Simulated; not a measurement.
`C=NB[SiH3]` + `NC(O)=S` → `OC(=S)N[SiH3]` + `BN=C`  (cleavage of the Si–B bond)

Program: an electronic-structure code. Geometries: PBE0-D4/def2-TZVP. ΔE: electronic, gas phase. CCSD(T)/CBS is the MP2 limit (def2-TZVPP, def2-QZVPP) plus CCSD(T) − MP2 in def2-TZVPP, frozen cores. Functionals use def2-TZVPP. B3LYP here is the variant with VWN-RPA as its local correlation; programs differ in this. Each species was taken in one conformer, which may not be the lowest.

`C=NB[SiH3]`:

Cartesian coordinates in Å:
```
C 1.879 -0.780 0.874
N 0.694 -0.750 0.498
B -0.582 -0.680 0.079
Si -1.243 1.025 -0.771
H 2.161 -0.476 1.885
H 2.677 -1.113 0.206
H -1.285 -1.639 0.227
H -2.392 1.581 -0.001
H -1.725 0.764 -2.158
H -0.182 2.068 -0.838
```

`NC(O)=S`:

Cartesian coordinates in Å:
```
N -0.312 -0.424 -0.901
C -0.100 0.115 0.301
O 1.199 0.368 0.493
S -1.258 0.441 1.426
H -1.249 -0.662 -1.166
H 0.453 -0.592 -1.530
H 1.267 0.754 1.376
```

`OC(=S)N[SiH3]`:

Cartesian coordinates in Å:
```
O 1.943 -1.248 -0.284
C 0.856 -0.697 0.262
S 0.381 -0.958 1.821
N 0.187 0.093 -0.587
Si -1.281 0.924 -0.080
H 2.350 -1.793 0.402
H 0.573 0.178 -1.517
H -1.666 1.662 -1.313
H -1.002 1.880 1.013
H -2.341 -0.040 0.283
```

`BN=C`:

Cartesian coordinates in Å:
```
B 0.496 -0.106 1.200
N -0.018 0.004 -0.044
C -0.491 0.105 -1.187
H 1.570 0.375 1.421
H -0.139 -0.679 2.035
H -1.119 0.954 -1.472
H -0.298 -0.652 -1.953
```

Problem. Is it downhill or uphill in electronic energy at CCSD(T)/CBS, and by how much? (Best estimate.)

Solution. The calculation gave: Downhill: ΔE = -61.9 kJ/mol.

Problem. What do these levels give: r2SCAN-D4, PBE0-D4, B3LYP-D4, ωB97X-V, PBE, r2SCAN, B3LYP, MP2/def2-TZVPP, SCS-MP2/def2-TZVPP, CCSD/def2-TZVPP, MP2/def2-QZVPP, MP2/CBS(def2)? (Estimate.)

Solution. Computed: r2SCAN-D4 -51.5, PBE0-D4 -48.1, B3LYP-D4 -57.7, ωB97X-V -58.3, PBE -39.4, r2SCAN -50.8, B3LYP -52.4, MP2/def2-TZVPP -68.7, SCS-MP2/def2-TZVPP -69.5, CCSD/def2-TZVPP -62.0, MP2/def2-QZVPP -69.4, MP2/CBS(def2) -69.2 kJ/mol.

Largest T1 diagnostic among the species: 0.017.

From PBE to PBE0 (25 % exact exchange), in def2-TZVPP and without D4, ΔE moves by −5.9 kJ/mol. The D4 term adds −5.3 kJ/mol with B3LYP and −2.7 kJ/mol with PBE0; it sums over pairs of atoms, weighted by their polarisabilities, and B3LYP, whose exchange is more repulsive, gets the larger term.

Wall-clock times of runs on species here (7 to 10 atoms): PBE0-D4/def2-TZVPP single point (4 runs), 1.2 to 4.7 s each on 2 to 4 threads; B3LYP-D4/def2-TZVPP single point (4 runs), 1.7 to 9 s each on 2 to 4 threads; wB97X-V/def2-TZVPP single point (4 runs), 3.7 to 14 s each on 2 to 4 threads; MP2/def2-QZVPP single point (4 runs), 7.5 to 29 s each on 2 to 4 threads; CCSD(T)/def2-TZVPP single point (4 runs), 12 s to 2.2 min each on 2 to 4 threads; PBE0-D4/def2-TZVP vibrational analysis (3 runs), 40 s to 3.7 min each on 2 threads. They ran on Arm Neoverse V1 or Intel Xeon Platinum 8259CL. The hosts were shared, so the times are rough. The program was a development build.
